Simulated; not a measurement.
Values are calculated unless marked as measured or tabulated.
The table gives one normalised radial function P(r) = r R(r) of Rn45+ in [Kr] 4d5 (r in bohr). Code: a radial shooting solver on a logarithmic mesh with Libxc functionals. Model: non-relativistic Kohn-Sham, LB94 model potential, spin-polarised, spherical densities, point nucleus; open shells are filled with parallel spins first (spin-orbit coupling, left out, can overturn this in heavy ions); relativity is left out, which matters for an element this heavy.

r	P
0.002183	0.0164
0.002461	0.0206
0.002775	0.0258
0.003129	0.0323
0.003528	0.0403
0.003977	0.0502
0.004485	0.0625
0.005056	0.0775
0.005701	0.0957
0.006428	0.1178
0.007247	0.1445
0.008171	0.1763
0.009213	0.2139
0.01039	0.2580
0.01171	0.3090
0.01321	0.3670
0.01489	0.4319
0.01679	0.5027
0.01893	0.5779
0.02134	0.6547
0.02406	0.7289
0.02735	0.7988
0.03083	0.8479
0.03477	0.8720
0.0392	0.8608
0.0442	0.8041
0.04983	0.6924
0.05618	0.5196
0.06335	0.2849
0.07142	-0.0040
0.08053	-0.3288
0.0908	-0.6593
0.1024	-0.9543
0.1154	-1.1652
0.1301	-1.2430
0.1467	-1.1482
0.1654	-0.8627
0.1865	-0.3997
0.2103	0.1900
0.2371	0.8216
0.2674	1.3917
0.3015	1.8035
0.3399	1.9921
0.3832	1.9421
0.4321	1.6911
0.4872	1.3175
0.5493	0.9149
0.6193	0.5618
0.6983	0.3018
0.7873	0.1399
0.8877	0.0551
1.001	0.0181
1.128	0.0049

Which n and l does it have? It may be an empty orbital.

Answer. n = 4, l = 1: the number of nodes gives n - l - 1 = 2, the rise at small r (about r^(l+1)) gives l, and the extent must fit the shell. The curve is that of 4p down; the table hardly tells the two spins apart. 4p down: eigenvalue -2556.4 eV, 2 radial nodes at r = 0.0713, 0.203 bohr, <r> = 0.358 bohr, 90 % of the charge inside 0.510 bohr.

Run time: the calculation behind this took 0.17 s on one thread (processor not recorded).
